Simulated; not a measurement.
Species: Ac XLVII. Configuration: [Ar] 3d10 4s2 4p5 4d8 (not the ground configuration).

All-electron calculation, scalar-relativistic Kohn-Sham, r2SCAN, spin-polarised, spherical densities, finite nucleus; open shells are filled with parallel spins first (spin-orbit coupling, left out, can overturn this in heavy ions); meta-GGA in the generalised Kohn-Sham scheme; Fermi nuclear charge, rms radius 5.6697 fm. Program: a radial shooting solver on a logarithmic mesh with Libxc functionals.

Energy parts (hartree):
part                       energy
total                 -24268.3637
kinetic                28360.9544
electron-nucleus      -57540.6697
Hartree                 5267.0231
exchange-correlation    -355.6715

Orbitals (lengths in bohr, moments of r in powers of bohr; <r^-3> diverges for s and p1/2):
orbital  occ.  eigenvalue (hartree)      <r^2>  <r^-3>
1s up       1             -4016.551  0.0002873       -
1s down     1             -4016.478  0.0002873       -
2s up       1             -808.0302   0.004308       -
2s down     1             -807.8632   0.004307       -
2p up       3             -691.5909   0.003789   41340
2p down     3             -691.4220   0.003789   41350
3s up       1             -260.3201    0.02711       -
3s down     1             -260.2614    0.02711       -
3p up       3             -227.4257    0.02856   10150
3p down     3             -227.3470    0.02854   10140
3d up       5             -197.8967    0.02360    1157
3d down     5             -197.7528    0.02359    1156
4s up       1             -115.5286     0.1112       -
4s down     1             -115.0382     0.1114       -
4p up       3             -103.6382     0.1226    3225
4p down     2             -103.1594     0.1228    3216
4d up       5             -91.87769     0.1235   359.5
4d down     3             -91.41051     0.1238   359.5
5s up       0             -63.89272     0.3345       -
5s down     0             -63.68179     0.3365       -
5p up       0             -58.63502     0.3716    1357
5p down     0             -58.45671     0.3740    1346

The highest occupied level is 4d down at -2487.4 eV. Summed over all electrons, <r^2> = 2.318 bohr^2, which gives a Langevin (diamagnetic) susceptibility term of -1.84 x 10^-6 cm^3/mol. The density falls to 0.001 e/bohr^3 at r = 0.92 bohr. The spin density at the nucleus is -5.41 e/bohr^3 (1s -55.83, 2s -51.01, 3s 75.30, 4s 26.12).

Cost: the calculation behind this took 0.16 s of wall time on one thread (processor not recorded).
